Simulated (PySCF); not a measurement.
## Electric field gradients and quadrupole coupling constants

Compound: C3H7O2Si (charge -1).
Z-matrix (Å and degrees, GFN2-xTB geometry), rows numbered from 1:
```
C 
C   1  1.3448
C   2  1.5049  1  121.01
O   2  1.3023  1  122.27  3   179.59
Si  4  1.7609  2  124.52  1   170.72
O   5  1.6791  4   98.36  2  -179.57
H   1  1.0773  2  121.32  3     0.35
H   1  1.0774  2  121.53  3   179.92
H   3  1.0928  2  107.46  1  -131.03
H   3  1.0886  2  111.83  1    -8.32
H   3  1.0900  2  109.65  1   113.51
H   5  1.5376  4   95.86  2    78.25
H   6  0.9607  5  114.96  4   -39.04
```

Field gradients from the PBE0/pcSseg-1 density (PySCF, non-relativistic), principal values in atomic units, ordered |Vxx| ≤ |Vyy| ≤ |Vzz|:

| atom | Vxx | Vyy | Vzz |
| --- | --- | --- | --- |
| O4 | -0.6336 | -0.8351 | 1.4687 |
| O6 | -0.3999 | -1.2080 | 1.6079 |

**Question.** Find the asymmetry η = (Vxx − Vyy)/Vzz and the couplings χ = eQV/h (234.96 MHz × Q in barn × V in au), with Q(17O) = −0.0256 b.

**Answer.** 
| atom | environment | nucleus | η | χzz (MHz) | χxx (MHz) | χyy (MHz) |
| --- | --- | --- | --- | --- | --- | --- |
| O4 | silyl ether oxygen | 17O | 0.14 | -8.83 | 3.81 | 5.02 |
| O6 | silanol oxygen | 17O | 0.50 | -9.67 | 2.41 | 7.27 |

The tensor is traceless: Vxx + Vyy + Vzz = 0.

**Question.** What is Vzz at O6 in SI units (1 au = 9.71736 × 10²¹ V/m²)?

**Answer.** 1.6079 au = 15.625 × 10²¹ V/m².

**Question.** And the gradient at the other heavy atoms, for which no coupling is worked out here?

**Answer.** 
| atom | environment | Vzz (au) | η |
| --- | --- | --- | --- |
| C1 | terminal =CH2 carbon | 0.074 | 0.21 |
| C2 | vinylic carbon bearing oxygen | -0.349 | 0.58 |
| C3 | allylic carbon | -0.052 | 0.99 |
| Si5 | silicon bonded to 2 O and H | -1.095 | 0.54 |

**Question.** What couplings would deuterons (Q(2H) = 0.00286 b) have in place of the hydrogens, at this geometry?

**Answer.** 
```csv
atom,bonded to,bond length (Å),Vzz (au),η,χzz (kHz)
H7,C1,1.077,0.3513,0.13,236
H8,C1,1.077,0.3516,0.10,236
H9,C3,1.093,0.2935,0.03,197
H10,C3,1.089,0.3194,0.02,215
H11,C3,1.090,0.3121,0.03,210
H12,Si5,1.538,0.1238,0.09,83
H13,O6,0.961,0.5003,0.06,336
```

One conformer (not necessarily the lowest) at the GFN2-xTB geometry, without solvent, vibrations or thermal averaging. The pcSseg-1 basis has no diffuse functions, a weakness for an anion. The HOMO energy is positive at this level (+0.27 eV), so the outermost electrons may be held by the finite basis alone. GFN2-xTB bond lengths can be off by several hundredths of an ångström, more for odd bonds, and the gradients follow them. With so small a basis the couplings can be 20 % off.

Run time: the PBE0/pcSseg-1 NMR shielding run behind this (13 atoms in its input) took 35 s of wall time on one thread of Arm Neoverse N1, with a peak memory of 0.71 GiB. The host was shared with other jobs, which can slow a run.
